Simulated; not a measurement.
Task: Predict a relaxed structure of Ni(dadMe)(CCH)2 (C₈H₁₀N₂Ni), charge 0, singlet, at PBE0-D4/def2-SVP.

Result: 
```xyz
21

Ni   -0.101   -0.393   -0.448
N    -0.816    0.042    1.304
C    -1.914   -0.618    1.957
C    -0.211    1.021    1.873
C     0.882    1.607    1.112
N     1.100    1.076   -0.037
C     2.153    1.569   -0.883
H    -2.798   -0.559    1.307
H    -2.128   -0.187    2.948
H    -1.683   -1.690    2.040
H    -0.490    1.395    2.868
H     1.473    2.448    1.499
H     2.696    2.410   -0.423
H     2.839    0.741   -1.111
H     1.721    1.865   -1.849
C     0.609   -0.745   -2.085
C     1.129   -0.928   -3.177
H     1.570   -1.108   -4.141
C    -1.249   -1.767   -0.767
C    -2.046   -2.684   -0.916
H    -2.736   -3.493   -1.072
```
The metal has 4 neighbours: N 1.94 Å, N 1.94 Å, C 1.82 Å, C 1.82 Å. This is one stationary point.

The restricted singlet is unstable towards broken spin symmetry in Hartree–Fock (as tested in another run); at PBE0-D4/def2-SVP this wasn't settled.

Run time: the PBE0-D4/def2-SVP relaxation behind this (21 atoms in its input) took 17 s on 4 threads of AMD EPYC 9R45. Launch command: `dft run in.yaml --threads 4 --pin off --events-out ev --progress --plain --max-ram 9574MiB`. The host was shared with other jobs. The program was a development build.
